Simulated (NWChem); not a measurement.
System: BH$_{5}$S; SMILES of its parts B.S

Output (shortened):

```
             Northwest Computational Chemistry Package (NWChem) 7.3.0
             --------------------------------------------------------

 CS  symmetry detected

                             Geometry "geometry" -> ""
                             -------------------------

 Output coordinates in angstroms (scale by  1.889725989 to convert to a.u.)

  No.       Tag          Charge          X              Y              Z
 ---- ---------------- ---------- -------------- -------------- --------------
    1 B                    5.0000     0.00952634    -1.43403265     0.00000000
    2 H                    1.0000     0.61651334    -1.65601687     1.01654033
    3 H                    1.0000     0.61651334    -1.65601687    -1.01654033
    4 H                    1.0000    -1.16245635    -1.69708320     0.00000000
    5 S                   16.0000     0.08872942     0.63698231     0.00000000
    6 H                    1.0000    -0.76893634     0.99378158     0.98113917
    7 H                    1.0000    -0.76893634     0.99378158    -0.98113917

 Effective nuclear repulsion energy (a.u.)      53.3566454682

      Symmetry information
      --------------------

 Group name             Cs
 Group number              2
 Group order               2
 No. of unique centers     5

                                 NWChem DFT Module
                                 -----------------

 Summary of "ao basis" -> "ao basis" (spherical)
 ------------------------------------------------------------------------------
       Tag                 Description            Shells   Functions and Types
 ---------------- ------------------------------  ------  ---------------------
 B                          6-31+g*                  8       18   4s3p1d
 H                          6-31+g*                  2        2   2s
 S                          6-31+g*                 10       22   5s4p1d

      Symmetry analysis of basis
      --------------------------

        a'         35
        a"         15

            General Information
            -------------------
          SCF calculation type: DFT
          Wavefunction type:  closed shell.
          No. of atoms     :     7
          No. of electrons :    26
           Alpha electrons :    13
            Beta electrons :    13
          Charge           :     0
          Spin multiplicity:     1
          Use of symmetry is: on ; symmetry adaption is: on
          Maximum number of iterations: 150
          AO basis - number of functions:    50
                     number of shells:    28
          Convergence on energy requested:  1.00D-06
          Convergence on density requested:  1.00D-05
          Convergence on gradient requested:  5.00D-04

              XC Information
              --------------
                         B3LYP Method XC Potential
                     Hartree-Fock (Exact) Exchange  0.200
                        Slater Exchange Functional  0.800 local
                    Becke 1988 Exchange Functional  0.720 non-local
              Lee-Yang-Parr Correlation Functional  0.810
                  VWN I RPA Correlation Functional  0.190 local

             Grid Information
             ----------------
          Grid used for XC integration:  medium
          Radial quadrature: Mura-Knowles
          Angular quadrature: Lebedev.
          Tag              B.-S. Rad. Rad. Pts. Rad. Cut. Ang. Pts.
          ---              ---------- --------- --------- ---------
          B                   0.85       49          12.0       434
          H                   0.35       45          10.0       434
          S                   1.00       88          12.0       590
          Grid pruning is: on
          Number of quadrature shells:   272
          Spatial weights used:  Erf1

      Superposition of Atomic Density Guess
      -------------------------------------

 Sum of atomic energies:        -424.47731145

      Non-variational initial energy
      ------------------------------

 Total energy =    -425.217863
 1-e energy   =    -689.854134
 2-e energy   =     211.279626
 HOMO         =      -0.351385
 LUMO         =       0.035368

      Symmetry analysis of molecular orbitals - initial
      -------------------------------------------------

  Numbering of irreducible representations:

     1 a'          2 a"

  Orbital symmetries:

     1 a'          2 a'          3 a'          4 a"          5 a'
     6 a'          7 a'          8 a'          9 a"         10 a'
    11 a'         12 a"         13 a'         14 a'         15 a'
    16 a"         17 a'         18 a"         19 a'         20 a'
    21 a"         22 a'         23 a'

   convergence    iter        energy       DeltaE   RMS-Dens  Diis-err
 ---------------- ----- ----------------- --------- --------- ---------
 d= 0,ls=0.0,diis     1   -425.9742872661 -4.79D+02  1.72D-02  2.49D-01
 d= 0,ls=0.0,diis     2   -426.0066885673 -3.24D-02  7.89D-03  5.72D-02
 d= 0,ls=0.0,diis     3   -426.0163440701 -9.66D-03  1.90D-03  8.15D-03
 d= 0,ls=0.0,diis     4   -426.0176651531 -1.32D-03  4.13D-04  4.03D-04
 d= 0,ls=0.0,diis     5   -426.0177340808 -6.89D-05  5.80D-05  5.67D-06
  Resetting Diis
 d= 0,ls=0.0,diis     6   -426.0177351005 -1.02D-06  9.45D-06  7.96D-08
 d= 0,ls=0.0,diis     7   -426.0177351169 -1.64D-08  1.71D-06  2.05D-09

         Total DFT energy =     -426.017735116903
      One electron energy =     -691.105638020546
           Coulomb energy =      243.335896192359
    Exchange-Corr. energy =      -31.604638756941
 Nuclear repulsion energy =       53.356645468224

 Numeric. integr. density =       25.999996288791

                  Occupations of the irreducible representations
                  ----------------------------------------------

                     irrep           alpha         beta
                     --------     --------     --------
                     a'               10.0         10.0
                     a"                3.0          3.0

                       DFT Final Molecular Orbital Analysis
                       ------------------------------------

 Vector   11  Occ=2.000000D+00  E=-3.297315D-01  Symmetry=a'
              MO Center=  2.1D-01, -2.9D-01,  2.4D-14, r^2= 2.8D+00
   Bfn.  Coefficient  Atom+Function         Bfn.  Coefficient  Atom+Function
  ----- ------------  ---------------      ----- ------------  ---------------
    32      0.544856  5 S  py                36      0.283155  5 S  py
     4     -0.203474  1 B  py                28     -0.204241  5 S  py
    31      0.201436  5 S  px                 6      0.144391  1 B  s
    35      0.142275  5 S  px                 3      0.138825  1 B  px
    19      0.134119  2 H  s                 21      0.134119  3 H  s

 Vector   12  Occ=2.000000D+00  E=-3.093962D-01  Symmetry=a"
              MO Center=  3.4D-01, -1.5D+00, -4.6D-14, r^2= 1.9D+00
   Bfn.  Coefficient  Atom+Function         Bfn.  Coefficient  Atom+Function
  ----- ------------  ---------------      ----- ------------  ---------------
     5      0.390150  1 B  pz                19      0.235663  2 H  s
    20      0.236327  2 H  s                 21     -0.235663  3 H  s
    22     -0.236327  3 H  s                  9      0.145327  1 B  pz
    48     -0.100604  6 H  s                 50      0.100604  7 H  s
    47     -0.058785  6 H  s                 49      0.058785  7 H  s

 Vector   13  Occ=2.000000D+00  E=-3.013530D-01  Symmetry=a'
              MO Center= -3.4D-01, -1.2D+00,  1.8D-14, r^2= 2.5D+00
   Bfn.  Coefficient  Atom+Function         Bfn.  Coefficient  Atom+Function
  ----- ------------  ---------------      ----- ------------  ---------------
     3      0.359508  1 B  px                24     -0.282101  4 H  s
    23     -0.273706  4 H  s                 31     -0.230197  5 S  px
    32     -0.186780  5 S  py                 7      0.128128  1 B  px
    36     -0.121546  5 S  py                34     -0.116148  5 S  s
    20      0.114101  2 H  s                 22      0.114101  3 H  s

 Vector   14  Occ=0.000000D+00  E=-3.508411D-02  Symmetry=a'
              MO Center= -7.1D-01,  1.1D+00,  4.3D-14, r^2= 6.6D+00
   Bfn.  Coefficient  Atom+Function         Bfn.  Coefficient  Atom+Function
  ----- ------------  ---------------      ----- ------------  ---------------
    10      1.054361  1 B  s                 34     -0.868824  5 S  s
    40      0.556984  5 S  py                12      0.553776  1 B  py
    48      0.470643  6 H  s                 50      0.470643  7 H  s
    35      0.461066  5 S  px                30     -0.306683  5 S  s
    39     -0.285701  5 S  px                31      0.275224  5 S  px

 Vector   15  Occ=0.000000D+00  E=-1.894065D-02  Symmetry=a"
              MO Center= -2.2D-01,  7.1D-01,  2.5D-14, r^2= 3.0D+00
   Bfn.  Coefficient  Atom+Function         Bfn.  Coefficient  Atom+Function
  ----- ------------  ---------------      ----- ------------  ---------------
    37      1.028563  5 S  pz                48     -0.909382  6 H  s
    50      0.909382  7 H  s                 33      0.525326  5 S  pz
    47     -0.188714  6 H  s                 49      0.188714  7 H  s
    29     -0.184453  5 S  pz                41     -0.180587  5 S  pz
     9     -0.136129  1 B  pz                45     -0.124519  5 S  d  1

 Vector   16  Occ=0.000000D+00  E= 1.575315D-02  Symmetry=a'
              MO Center= -9.3D-02, -1.8D-01,  1.5D-12, r^2= 8.9D+00
   Bfn.  Coefficient  Atom+Function         Bfn.  Coefficient  Atom+Function
  ----- ------------  ---------------      ----- ------------  ---------------
     6      0.929275  1 B  s                 40      0.748655  5 S  py
    36      0.430379  5 S  py                 8      0.392685  1 B  py
    48     -0.371266  6 H  s                 50     -0.371266  7 H  s
    35     -0.322609  5 S  px                12      0.316112  1 B  py
    38     -0.314192  5 S  s                  4      0.252832  1 B  py

     Multipole analysis of the density
     ---------------------------------

     L   x y z        total         alpha         beta         nuclear
     -   - - -        -----         -----         ----         -------
     0   0 0 0     -0.000000    -13.000000    -13.000000     26.000000

     1   1 0 0     -0.507710     -0.253855     -0.253855      0.000000
     1   0 1 0      1.495189      0.747595      0.747595      0.000000
     1   0 0 1     -0.000000     -0.000000     -0.000000      0.000000

     2   2 0 0    -17.502957    -14.858764    -14.858764     12.214571
     2   1 1 0     -1.477260      0.620942      0.620942     -2.719143
     2   1 0 1      0.000000      0.000000      0.000000      0.000000
     2   0 2 0    -20.065584    -58.446194    -58.446194     96.826804
     2   0 1 1     -0.000000     -0.000000     -0.000000      0.000000
     2   0 0 2    -16.126983    -15.191294    -15.191294     14.255605

                                 NWChem DFT Module
                                 -----------------

      Symmetry analysis of basis
      --------------------------

        a'         35
        a"         15

            General Information
            -------------------
          SCF calculation type: DFT
          Wavefunction type:  spin polarized.
          No. of atoms     :     7
          No. of electrons :    25
           Alpha electrons :    13
            Beta electrons :    12
          Charge           :     1
          Spin multiplicity:     2
          Use of symmetry is: on ; symmetry adaption is: on
          Maximum number of iterations: 150
          AO basis - number of functions:    50
                     number of shells:    28
          Convergence on energy requested:  1.00D-06
          Convergence on density requested:  1.00D-05
          Convergence on gradient requested:  5.00D-04

              XC Information
              --------------
                         B3LYP Method XC Potential
                     Hartree-Fock (Exact) Exchange  0.200
                        Slater Exchange Functional  0.800 local
                    Becke 1988 Exchange Functional  0.720 non-local
              Lee-Yang-Parr Correlation Functional  0.810
                  VWN I RPA Correlation Functional  0.190 local

             Grid Information
             ----------------
          Grid used for XC integration:  medium
          Radial quadrature: Mura-Knowles
          Angular quadrature: Lebedev.
          Tag              B.-S. Rad. Rad. Pts. Rad. Cut. Ang. Pts.
          ---              ---------- --------- --------- ---------
          B                   0.85       49          12.0       434
          H                   0.35       45          10.0       434
          S                   1.00       88          12.0       590
          Grid pruning is: on
          Number of quadrature shells:   272
          Spatial weights used:  Erf1

      Superposition of Atomic Density Guess
      -------------------------------------

 Sum of atomic energies:        -424.47731145

 Renormalizing density from      26.00 to     25

      Non-variational initial energy
      ------------------------------

 Total energy =    -414.624747
 1-e energy   =    -663.321283
 2-e energy   =     195.339891
 HOMO         =      -0.662181
 LUMO         =      -0.240619

   Symmetry analysis of molecular orbitals - initial alpha
   -------------------------------------------------------

  Numbering of irreducible representations:

     1 a'          2 a"

  Orbital symmetries:

     1 a'          2 a'          3 a'          4 a'          5 a"
     6 a'          7 a'          8 a'          9 a"         10 a'
    11 a'         12 a"         13 a'         14 a"         15 a'
    16 a'         17 a'         18 a"         19 a'         20 a'
    21 a'         22 a"         23 a'

   Symmetry analysis of molecular orbitals - initial beta
   ------------------------------------------------------

  Numbering of irreducible representations:

     1 a'          2 a"

  Orbital symmetries:

     1 a'          2 a'          3 a'          4 a'          5 a"
     6 a'          7 a'          8 a'          9 a"         10 a'
    11 a'         12 a"         13 a'         14 a"         15 a'
    16 a'         17 a'         18 a"         19 a'         20 a'
    21 a'         22 a"         23 a'

[...]
```

Level: B3LYP/6-31+G* (spherical d), vertical spin-unrestricted ions. All runs use the structure optimised with B3LYP/6-31G* (spherical d).

**Question.** Which NWChem input produces such a log?

**Answer.** One answer among several that fit: the input that was run:
```
start job
memory heap 200 mb stack 900 mb global 1100 mb
geometry units angstroms noautoz
  B     -0.000234    -1.459283     0.007726
  H      1.014283    -1.673492     0.620853
  H     -1.018787    -1.673096     0.614280
  H      0.003499    -1.737669    -1.160703
  S     -0.000018     0.612592     0.059784
  H      0.983973     0.957951    -0.799299
  H     -0.978295     0.958292    -0.805659
end
basis spherical
  * library 6-31+g*
end
dft
  xc b3lyp
  iterations 150
  vectors input atomic output neutral.movecs
end
task dft energy
charge 1
dft
  odft
  mult 2
  vectors input atomic output cation.movecs
end
task dft energy
charge -1
dft
  odft
  mult 2
  vectors input atomic output anion.movecs
end
task dft energy
```
